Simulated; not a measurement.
Es II, 98 electrons, occupied as [Rn] 5f11 7s1. Method: scalar-relativistic Kohn-Sham, PBE, spin-polarised, spherical densities, finite nucleus; open shells are filled with parallel spins first (spin-orbit coupling, left out, can overturn this in heavy ions); Fermi nuclear charge, rms radius 5.85 fm (estimated from 0.836 A^(1/3) + 0.57 fm); computed with a radial shooting solver on a logarithmic mesh with Libxc functionals.

Radial electron density D(r) = 4 pi r^2 rho(r):

```
   r/bohr * D(r) (the largest magnitude, 194, reaches the edge; | marks zero)
 0.001814 |                 *
 0.002498 |                       *
 0.003413 |                              *
   0.0047 |                                     *
 0.006472 |                                        *
 0.008842 |                                        *
  0.01218 |                                     *
  0.01677 |                                   *
  0.02309 |                                          *
  0.03155 |                                                     *
  0.04344 |                                                      *
  0.05983 |                                             *
  0.08174 |                                               *
   0.1126 |                                                      *
    0.155 |                                       *
   0.2135 |                                    *
   0.2916 |                                      *
   0.4016 |                   *
   0.5531 |             *
   0.7556 |           *
    1.041 |      *
    1.433 |   *
    1.973 |*
    2.696 *
    3.713 *
    5.113 *
    6.985 *
    9.619 *
```

D(r) has 4 maxima, at r = 0.00736, 0.0379, 0.107, 0.259 bohr, and minima at 0.0154, 0.0669, 0.186 bohr, inside which lie 1.82, 10.71, 30.16 electrons.

Run time: the run behind this took 0.41 s of wall time on one thread (processor not recorded).
